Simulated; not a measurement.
Other settings, tried on Ti(C5H4CF3)Cl3 (C₆H₄Cl₃F₃Ti).

```yaml
crystal:
  periodic: [false, false, false]
  atoms:
    - {symbol: Ti, position_ang: [-0.320832, -0.482261, -1.411858]}
    - {symbol: C, position_ang: [0.370363, 0.491733, 0.633031]}
    - {symbol: C, position_ang: [1.305071, 1.667811, 0.684106]}
    - {symbol: F, position_ang: [0.960848, 2.614181, -0.216869]}
    - {symbol: F, position_ang: [1.266459, 2.247444, 1.909587]}
    - {symbol: F, position_ang: [2.579469, 1.296885, 0.448332]}
    - {symbol: C, position_ang: [-1.054003, 0.569013, 0.594596]}
    - {symbol: C, position_ang: [-1.552993, -0.761331, 0.595407]}
    - {symbol: C, position_ang: [-0.439601, -1.657174, 0.659366]}
    - {symbol: C, position_ang: [0.749637, -0.885093, 0.690709]}
    - {symbol: H, position_ang: [-1.643701, 1.489397, 0.524597]}
    - {symbol: H, position_ang: [-2.606692, -1.052827, 0.506125]}
    - {symbol: H, position_ang: [-0.494964, -2.751340, 0.631797]}
    - {symbol: H, position_ang: [1.779033, -1.259878, 0.697112]}
    - {symbol: Cl, position_ang: [1.718612, -0.391071, -2.251553]}
    - {symbol: Cl, position_ang: [-1.401476, 1.169425, -2.402579]}
    - {symbol: Cl, position_ang: [-1.215250, -2.304905, -2.291896]}
basis:
  gaussian: {orbitals: cc-pVTZ-DK, fitting: {mean_field: def2-universal-jkfit}}
hamiltonian: {xc: {name: wB97M-V}}
scf: {lower_state_search: full}
```

```sh
$ dft run in.yaml --threads 2 --pin off --events-out ev --progress --plain --max-ram 22528MiB --backend cuda --devices 0, --max-vram 18GiB
```

Output, abridged:

```
Functional definition: wB97M-V
1401 factors; integrals over basis functions are off by at most 8.9e-1 eV
1401 factors; integrals over basis functions are off by at most 2.2e-6 eV
mean field evaluation 1: about -75359.7386 eV, gradient 7.0e1 eV
mean field evaluation 2: about -75359.7412 eV, gradient 7.0e1 eV
mean field evaluation 4: about -75368.2612 eV, gradient 3.4e1 eV
mean field evaluation 8: about -75370.1652 eV, gradient 3.0e-1 eV
mean field evaluation 16: about -75370.1652 eV, gradient 7.8e-4 eV
mean field evaluation 32: about -75370.1644 eV, gradient 3.5e-1 eV
mean field evaluation 64: about -75370.1652 eV, gradient 3.5e-4 eV
mean field -75370.16519501 eV, -2769.8024831836 hartree, gradient 6.1e-5 eV, S^2 0.000000; 3 other end points of the search recorded, 0 dependent functions left out
reference -75370.16528359 eV, -2769.8024864391 hartree; 70, 70 occupied and 426, 426 virtual orbitals, 1401 factors
Total energy: -75370.16528359 eV, -2769.8024864391 hartree
Relativity: scalar
```

Hardware: 2 threads of AMD EPYC 7R13 on a shared host and a share (18 GiB) of an NVIDIA H100 80GB HBM3. Wall time 17 s, peak host memory 1.2 GiB.

DK, ANO-RCC and x2c sets are all-electron and run with scalar relativity unless a key says otherwise.
